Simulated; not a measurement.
Start from `CC(=N)O` and change one atom or group to get `CC(=N)[SeH]`.

PBE0-D4/def2-TZVP geometries, multiplicity 1. Each molecule was computed in one conformer, which needn't be the lowest.

Scalar relativity is left out up to krypton.

```json
{"property": "zero-point energy (PBE0-D4/def2-TZVP) / kJ/mol", "`CC(=N)O`": "195.8"}
{"property": "LUMO energy (ωB97M-V/def2-TZVPP) / eV", "`CC(=N)O`": "2.43"}
{"property": "ideal-gas entropy at 298 K and 1 bar (rigid rotor, harmonic PBE0-D4/def2-TZVP) / J/(mol·K)", "`CC(=N)O`": "285"}
{"property": "HOMO energy (B3LYP/def2-TZVPP) / eV", "`CC(=N)O`": "-7.68"}
{"property": "HOMO–LUMO gap (B3LYP/def2-TZVPP) / eV", "`CC(=N)O`": "8.11"}
{"property": "HOMO–LUMO gap (ωB97M-V/def2-TZVPP) / eV", "`CC(=N)O`": "12.68"}
```

Task: What does the change do to each property? (An estimate is asked.)

Result: Computed: 
```
                                                                                  property  `CC(=N)[SeH]`  shift
                                            zero-point energy (PBE0-D4/def2-TZVP) / kJ/mol          175.8  -20.0
                                                     LUMO energy (ωB97M-V/def2-TZVPP) / eV           1.51  -0.92
ideal-gas entropy at 298 K and 1 bar (rigid rotor, harmonic PBE0-D4/def2-TZVP) / J/(mol·K)            317     32
                                                       HOMO energy (B3LYP/def2-TZVPP) / eV          -6.81   0.87
                                                     HOMO–LUMO gap (B3LYP/def2-TZVPP) / eV           6.19  -1.92
                                                   HOMO–LUMO gap (ωB97M-V/def2-TZVPP) / eV          10.70  -1.98
```

With PBE0 the HOMO rises by 0.87 eV and the LUMO falls by 1.07 eV, so the gap narrows by about 1.94 eV. PBE moves the HOMO by 0.48 eV and ωB97M-V by 1.05 eV.

B3LYP here is the variant with VWN-RPA as its local correlation; programs differ in this.

Spin–orbit coupling is left out; it splits and shifts lone-pair levels of the heavy atoms by tenths of an eV.

Positive LUMOs are unbound, so they and the gaps depend on the basis.

Wall-clock times of runs on species here (9 atoms): PBE0-D4/def2-TZVPP single point (2 runs), 2.2 to 2.6 s each; B97M-V/def2-TZVPP single point (2 runs), 7 to 9 s each; wB97M-V/def2-TZVPP single point (2 runs), 8 to 9.5 s each; PBE0-D4/def2-TZVP relaxation (2 runs), 16 to 25 s each; PBE0-D4/def2-TZVP vibrational analysis (2 runs), 84 to 94 s each. They ran on 2 to 4 threads of Arm Neoverse V1 or Arm Neoverse V2. The hosts were shared, so the times are rough. The program was a development build.
